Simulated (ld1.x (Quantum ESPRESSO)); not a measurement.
Cf PAW: all-electron and pseudo phase curves

```
Element                 : Cf (Z = 98)
Generator               : ld1.x (Quantum ESPRESSO) 7.5
Type                    : PAW
Functional              : PBEsol
Relativity              : scalar-relativistic
Frozen core             : [Xe] 4f14 5d10 5f9
Valence charge          : 11
Reference configuration : 6s2 6p6 6d2 7s1 7p0
Partial waves           : 6s (bound): rcut 1.75, rcutus 2.05 bohr; 7s (bound): rcut 1.75, rcutus 2.05 bohr; 6p (bound): rcut 2.15, rcutus 2.65 bohr; 7p (bound, empty): rcut 2.15, rcutus 2.65 bohr; 6d (bound): rcut 2.55, rcutus 3.05 bohr; 6d channel at 2.85 Ry: rcut 2.55, rcutus 3.05 bohr
Local potential         : all-electron potential smoothed inside 1.65 bohr (lloc = -2)
Core correction         : a·sin(br)/r model core, default radius (core density twice the valence density)
Augmentation charge     : BESSEL, radius 1.40 bohr
```

The phase is arctan(r·u′/u) with u = r·R(r), unwrapped; energies in Ry, scanned from -6 to 5 Ry. A pole is an energy at which the radial function vanishes at the test radius. The pseudo phase is shifted by a multiple of π to meet the all-electron one at the reference energy, and phase errors are pseudo minus all-electron; the curves can meet again beyond the range given. Levels narrower than the energy grid can be missing from the lists of poles.

| channel | radius (bohr) | reference energy (Ry) | poles, all-electron | poles, pseudo | unbroken range about the reference energy with phases within 0.05 rad | phase error 1 Ry above the reference energy (rad) |
| --- | --- | --- | --- | --- | --- | --- |
| s | 3.31 | -0.33 | -4.36, 1.18 | -4.36, 1.25 | below 2.3 | +0.005 |
| p | 3.31 | -0.08 | -1.88, 2.70 | -1.88, 2.76 | below 4.6 | +0.004 |
| d | 3.31 | -0.11 | 0.49, 5.00 | 0.49, 4.79 | the whole range | -0.003 |

The ghost test of this file was not conclusive. Its overlap operator is not positive definite in a basis up to 400 Ry (lowest eigenvalue s -8.60, p -0.01), so the file is unfit for use: the generalised eigenproblem breaks down once the basis is large enough, and its test numbers describe a broken file.

Phases in the p channel:

```tsv
E (Ry)	all-electron	pseudo
-6.00	1.441	1.441
-5.48	1.434	1.434
-4.96	1.426	1.426
-4.44	1.416	1.416
-3.92	1.404	1.404
-3.40	1.387	1.387
-2.88	1.360	1.360
-2.36	1.293	1.293
-1.84	-1.625	-1.625
-1.32	-1.792	-1.792
-0.80	-1.875	-1.875
-0.28	-2.018	-2.018
0.24	-2.443	-2.443
0.76	-3.804	-3.800
1.28	-4.410	-4.407
1.80	-4.586	-4.582
2.32	-4.670	-4.665
2.84	-4.726	-4.720
3.36	-4.773	-4.763
3.88	-4.823	-4.806
4.40	-4.892	-4.856
4.92	-5.021	-4.933
```

Cost: the run behind this needed 9.7 s of wall time on one thread (processor not recorded).
